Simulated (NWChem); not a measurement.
System: C2H10BNO; SMILES of its parts CB(O)C.N

Input file for NWChem:

```
start job
memory heap 200 mb stack 900 mb global 1100 mb
geometry units angstroms noautosym nocenter noautoz
  B      0.135977     0.051973    -0.072269
  C      1.116683    -1.084773     0.521977
  H      0.992581    -1.273332     1.603649
  H      2.164408    -0.773338     0.376658
  H      1.007936    -2.051363    -0.002786
  C      0.184189     1.486986     0.674087
  H      0.013141     1.426208     1.763399
  H     -0.546024     2.216989     0.273002
  H      1.181610     1.941731     0.547693
  O      0.163328     0.097294    -1.510535
  H      0.077177     0.999311    -1.825909
  N     -1.435698    -0.563642     0.251247
  H     -2.154185     0.089609    -0.062332
  H     -1.592377    -0.774664     1.236741
  H     -1.538227    -1.423922    -0.288524
end
basis spherical
  B library def2-svp
  C library def2-svp
  H library def2-svp
  O library def2-svp
  N library def2-svp
end
dft
  xc b3lyp
  iterations 150
end
property
  response 1 0.0
end
task dft property
```

Structure relaxed at the PBE0/def2-SVP level.

Static field.

Q: Give the results of this calculation. (B3LYP/def2-SVP.) Quantities: basis functions; isotropic polarisability (bohr³); anisotropy (bohr³).

A: number of basis functions: 120
isotropic polarisability (bohr³): 48.8
anisotropy (bohr³): 4.4
